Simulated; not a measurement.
Reactions of BrCl2FZr, SMILES `[F][Zr]([Cl])([Cl])[Br]`.

Gas-phase electronic energies from the program, PBE0-D4/def2-TZVP geometries. CCSD(T)/CBS adds triple-zeta CCSD(T) − MP2 to the extrapolated MP2 energy (def2 sets, frozen cores). This one scheme is used for every species. Functionals use def2-TZVPP. Elements past krypton have def2 core potentials. For Br, Zr outer-core shells are correlated without core-valence functions, which leaves a few kJ/mol of doubt a bond. Scalar relativity is left out up to krypton. One conformer a species, not always the lowest.

```json
{"reaction": "`[F][Zr]([Cl])([Cl])[Br]` + HCl → `[Cl][Zr]([Cl])([Cl])[Br]` + H–F", "ωB97X-V (eV)": "0.28"}
{"reaction": "`[F][Zr]([Cl])([Cl])[Br]` + HCl → `[F][Zr]([Cl])([Cl])[Cl]` + HBr", "ωB97X-V (eV)": "-0.02"}
{"reaction": "`[F][Zr]([Cl])([Cl])[Br]` + HBr → `[Cl][Zr]([Cl])([Br])[Br]` + H–F", "ωB97X-V (eV)": "0.30"}
{"reaction": "`[F][Zr]([Cl])([Cl])[Br]` + NH₃ → `[NH2][Zr]([F])([Cl])[Cl]` + HBr", "ωB97X-V (eV)": "0.86"}
{"reaction": "`[F][Zr]([Cl])([Cl])[Br]` + H₂S → `[F][Zr]([SH])([Cl])[Cl]` + HBr", "ωB97X-V (eV)": "0.71"}
{"reaction": "`[F][Zr]([Cl])([Cl])[Br]` + acetylene → `C#[C][Zr]([F])([Cl])[Cl]` + HBr", "ωB97X-V (eV)": "1.37"}
{"reaction": "`[F][Zr]([Cl])([Cl])[Br]` + H–F → `[F][Zr]([F])([Cl])[Cl]` + HBr", "ωB97X-V (eV)": "-0.30"}
```

(1) Give the CCSD(T)/CBS values in the same order. (Best estimate.)

Largest T1 diagnostic: 0.017, for `[F][Zr]([SH])([Cl])[Cl]`.

Answers

(1) Computed: 0.10, 0.03, 0.06, 0.93, 0.72, 1.39, -0.09 eV.

Wall times of runs on species here (2 to 7 atoms): PBE0-D4/def2-TZVPP single point (14 runs), 0.15 to 5.5 s each; wB97X-V/def2-TZVPP single point (14 runs), 0.4 to 14 s each; CCSD(T)/def2-TZVPP single point (14 runs), 0.25 s to 4.9 min each; PBE0-D4/def2-TZVP vibrational analysis (14 runs), 1.2 s to 2.3 min each. They ran on 2 to 8 threads of various AMD EPYC, Arm Neoverse and Intel Xeon processors (where recorded). Some hosts were shared with other jobs. The program was a development build.
